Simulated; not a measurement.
Calculated with an electronic-structure code (gas phase, PBE0-D4/def2-TZVP geometries, no zero-point term in ΔE). CBS: MP2 limit from def2 TZ/QZ plus the TZ coupled-cluster correction, frozen cores. This one scheme is used for every species. DFT in def2-TZVPP. Each species was taken in one conformer, which may not be the lowest.

Reaction (formal exchange of groups at a C–O bond): `[SiH3]BOCS` + `N=CO` → `N=C(O)CS` + `OB[SiH3]`

```json
{"level": "PBE0-D4", "ΔE (kJ/mol)": "-62.2"}
{"level": "PBE0", "ΔE (kJ/mol)": "-61.2"}
{"level": "HF/def2-TZVPP", "ΔE (kJ/mol)": "-52.9"}
{"level": "MP2/def2-QZVPP", "ΔE (kJ/mol)": "-67.5"}
```

Problem. What does CCSD(T)/CBS give? (An estimate is asked.)

Solution. Computed: -62.4 kJ/mol. The listed levels differ from it by 0.2, 1.2, 9.5, -5.1 kJ/mol.

Largest T1 diagnostic among the species: 0.014.

From PBE to PBE0 (25 % exact exchange), in def2-TZVPP and without D4, ΔE moves by −5.3 kJ/mol. In def2-TZVPP, CCSD(T) changes the Hartree–Fock value by −7.2 kJ/mol (the triples alone add −0.1 kJ/mol) and MP2 changes it by −13.5 kJ/mol.

CCSD(T)/CBS has its own doubt, a few kJ/mol and more with outer-core shells, so smaller differences from it don't rank the levels.

Wall-clock times of runs on species here (6 to 12 atoms): PBE0-D4/def2-TZVPP single point (4 runs), 0.85 to 3.8 s each on 2 to 4 threads; CCSD(T)/def2-QZVPP single point, 9.2 min on 2 threads. They ran on Arm Neoverse V1 or Arm Neoverse V2. The hosts were shared with other jobs. The program was a development build.
